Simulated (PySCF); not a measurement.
# Md⁹⁰⁺: ionisation energy

Md⁹⁰⁺ [Ne] 3s1 [3s1/2^1, M_J = 1/2] → Md⁹¹⁺ [Ne], as a difference of total energies. All numbers are calculated (PySCF 2.14, the two-component X2C-1e Hamiltonian, in an uncontracted even-tempered set (17 s from 42 bohr⁻², ratio 2.4; 15 p from 54 bohr⁻², ratio 2.4; 4 d from 170 bohr⁻², ratio 2.6; 4 f from 260 bohr⁻², ratio 2.6)). Correlated levels: 1s2 frozen; the 50 highest virtual spinors dropped. "Screened" scales the spin-orbit matrix elements by Boettger's factors to mimic the two-electron term; Breit and QED terms are absent.

| method | ionisation energy (eV) |
| --- | --- |
| GHF (spin-free) | 15463.7 |
| GMP2 (spin-free) | 15464.7 |
| GHF (screened spin-orbit) | 15458.6 |
| GMP2 (screened spin-orbit) | 15459.6 |

Breit and QED terms and the two-electron picture change are absent.

For comparison: 15400 ± 300 eV (theoretical estimate listed by NIST; NIST Atomic Spectra Database, ionization energies).
